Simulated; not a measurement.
Species: Xe2+. Configuration: [Kr] 4d10 5s1 5p(1/2: 2, 3/2: 3) (not the ground configuration).

Method: Dirac Kohn-Sham, PBE, spin-unpolarised, spherical densities, finite nucleus; Fermi nuclear charge, rms radius 4.7859 fm; computed with a radial shooting solver on a logarithmic mesh with Libxc functionals.

Energy parts (eV):
part                       energy
total                 -202678.461
kinetic                215310.419
electron-nucleus      -491670.702
Hartree                 78755.938
exchange-correlation    -5074.116

Orbitals (lengths in bohr, moments of r in powers of bohr; r(max) is where P^2 peaks; r(90%) holds 90 % of the orbital's charge):
| orbital | occ. | eigenvalue (eV) | <1/r> | r(90%) | <r> | r(max) | small-component weight |
|---|---|---|---|---|---|---|---|
| 1s1/2 | 2 | -34367.23 | 58.11 | 0.0480 | 0.02666 | 0.01715 | 3.96e-02 |
| 2s1/2 | 2 | -5366.031 | 13.59 | 0.177 | 0.1142 | 0.09710 | 8.50e-03 |
| 2p1/2 | 2 | -5042.935 | 13.57 | 0.158 | 0.09621 | 0.07438 | 8.53e-03 |
| 2p3/2 | 4 | -4718.302 | 12.47 | 0.166 | 0.1020 | 0.07927 | 8.08e-03 |
| 3s1/2 | 2 | -1115.730 | 4.859 | 0.450 | 0.3061 | 0.2791 | 2.54e-03 |
| 3p1/2 | 2 | -981.4132 | 4.770 | 0.445 | 0.2962 | 0.2656 | 2.48e-03 |
| 3p3/2 | 4 | -919.7503 | 4.499 | 0.462 | 0.3078 | 0.2764 | 2.36e-03 |
| 3d3/2 | 4 | -683.3897 | 4.355 | 0.438 | 0.2787 | 0.2242 | 2.24e-03 |
| 3d5/2 | 6 | -670.3581 | 4.286 | 0.443 | 0.2824 | 0.2272 | 2.20e-03 |
| 4s1/2 | 2 | -219.8442 | 1.968 | 1.03 | 0.7164 | 0.6614 | 7.38e-04 |
| 4p1/2 | 2 | -172.2725 | 1.859 | 1.09 | 0.7453 | 0.6771 | 6.75e-04 |
| 4p3/2 | 4 | -159.9618 | 1.772 | 1.13 | 0.7730 | 0.7013 | 6.37e-04 |
| 4d3/2 | 4 | -82.9561 | 1.531 | 1.32 | 0.8672 | 0.7432 | 4.97e-04 |
| 4d5/2 | 6 | -80.9594 | 1.509 | 1.33 | 0.8779 | 0.7515 | 4.87e-04 |
| 5s1/2 | 1 | -39.9379 | 0.7385 | 2.56 | 1.778 | 1.596 | 1.46e-04 |
| 5p1/2 | 2 | -28.2562 | 0.6418 | 2.95 | 2.024 | 1.780 | 1.13e-04 |
| 5p3/2 | 3 | -26.6884 | 0.6145 | 3.06 | 2.101 | 1.849 | 1.05e-04 |

The highest occupied level is 5p3/2 at -26.688 eV. The electron density at the nucleus is 2.715e+05 e/bohr^3. Summed over all electrons, <r^2> = 43.71 bohr^2, which gives a Langevin (diamagnetic) susceptibility term of -34.6 x 10^-6 cm^3/mol. The density falls to 0.001 e/bohr^3 at r = 3.90 bohr.

Timing: the calculation behind this took 0.13 s on one thread (processor not recorded).
